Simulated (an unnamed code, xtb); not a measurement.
One start relaxed at several levels (xtb for GFN2-xTB, else the unnamed code in def2-TZVP; the unnamed code runs unrestricted): Al(Me)(OSiH3) (intended: SMILES [CH3][Al][O][SiH3]), positions of Al1 and C2 exchanged.

```xyz
10

Al    -0.5004     0.2576     2.4830
C      0.3534     0.7925     0.7122
H      0.2613     0.3258     3.2653
H     -0.9178    -0.7514     2.5148
H     -1.3014     0.9530     2.7537
O      0.3837     0.2056    -0.8728
Si     0.4222    -0.3417    -2.4165
H      0.8992    -1.7233    -2.3683
H      1.3441     0.5324    -3.1415
H     -0.9444    -0.2504    -2.9300
```
Charge 0, spin multiplicity 2.

Bonds are judged by distance (1.2 times the sum of covalent radii, 1.32 for bridging hydrogen, 1.5 where pieces are held stiffly; atoms across a flat four-ring of two O, N, S or halogen bridges, and doubly bridged s-block atoms, are not joined).

The multiplicity alone is fixed; the levels may sit in different spatial states.

| level | first stationary point | lowering from it (kcal/mol) | final structure | point group | Al–C bonds (Å) | C–O bonds (Å) | O–Si bonds (Å) | lowest mode (cm⁻¹) | rough cost (core-s, shared machine) |
|---|---|---|---|---|---|---|---|---|---|
| GFN2-xTB | minimum | 0.0 | relative to the intended structure: lost C–H, C–H; formed Al–H, Al–H, C–O (bonds: 1 Al–C, 2 Al–H, 1 Al–O, 1 C–H, 1 C–O, 3 H–Si, 1 O–Si) | Cs | 1.932 | 1.431 | 1.654 | 93 | - |
| PBE | minimum | 0.0 | [AlH2][CH]O[SiH3] | C1 | 1.939 | 1.365 | 1.690 | 25 | 900 |
| PBE0 | very flat minimum (lowest mode 19 cm⁻¹; its symmetry is not resolved) | 0.0 | [AlH2][CH]O[SiH3] | C1 | [?] | [?] | [?] | 19 | 1000 |

Task: Estimate the withheld PBE0 entries.

Result: 
- PBE0, Al–C bonds (Å): 1.927
- PBE0, C–O bonds (Å): 1.354
- PBE0, O–Si bonds (Å): 1.667

GFN2-xTB: Another start of this set ends 43.3 kcal/mol lower at this level (the intended structure, SMILES [CH3][Al][O][SiH3]; C1).
GFN2-xTB: This xTB method has no spin polarisation; the multiplicity only sets the occupations.
PBE: Another start of this set ends 68.4 kcal/mol lower at this level (the intended structure, SMILES [CH3][Al][O][SiH3]; Cs).
PBE, PBE0: At the end point <S²> = 0.75.
PBE0: Another start of this set ends 69.8 kcal/mol lower at this level (the intended structure, SMILES [CH3][Al][O][SiH3]; Cs).
